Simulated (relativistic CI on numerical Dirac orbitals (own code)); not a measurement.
# Slater and spin-orbit integrals, Bk³¹⁺

These numbers are calculated, not measured: Dirac-Coulomb-Breit CI, KLI orbitals optimised for each configuration, QED by a radiative potential, unscaled Slater integrals (own radial code, finite nucleus).

Slater integrals F^k, G^k are unscaled and averaged over j, outside the closed core [Kr] 4d10; ζ comes from projecting the Hamiltonian with its Breit term on Σ l·s of the shell.

- 4f14.5s2.5p4: F^2(5p,5p) = 171310, ζ(5p) = 526250 cm⁻¹; <r>(5p) = 0.6114, <r^2>(5p) = 0.4184 (bohr units).
- 4f14.5s.5p5: G^1(5s,5p) = 218760, ζ(5p) = 524690 cm⁻¹; <r>(5s) = 0.5639, <r^2>(5s) = 0.3545, <r>(5p) = 0.6113, <r^2>(5p) = 0.4183 (bohr units).
- 4f14.5s2.5p3.5d: F^2(5p,5p) = 171350, ζ(5p) = 527290, F^2(5p,5d) = 161940, G^1(5p,5d) = 201140, G^3(5p,5d) = 128770, ζ(5d) = 56175 cm⁻¹; <r>(5p) = 0.6112, <r^2>(5p) = 0.4181, <r>(5d) = 0.6618, <r^2>(5d) = 0.4922 (bohr units).

Averages of the first 10 configurations, taken without configuration mixing, which lowers the lowest level and can move excited configurations by several eV; other configurations of the list can lie among them:

```
  Configuration  Parity  States  Average energy above the lowest level (eV)
   4f14.5s2.5p4    even      15                                        67.3
    4f14.5s.5p5     odd      12                                       216.5
4f14.5s2.5p3.5d     odd     200                                       231.9
       4f14.5p6    even       1                                       373.4
 4f14.5s.5p4.5d    even     300                                       378.0
4f14.5s2.5p3.5f    even     280                                       391.0
4f14.5s2.5p3.5g     odd     360                                       529.8
 4f14.5s.5p4.5f     odd     420                                       537.6
   4f13.5s2.5p5    even      84                                       389.7
    4f14.5p5.5d     odd      60                                       531.7
```

Run time: the run behind this took 1.1 s on one thread of Arm Neoverse V1. The host was shared with other jobs, which can slow a run.
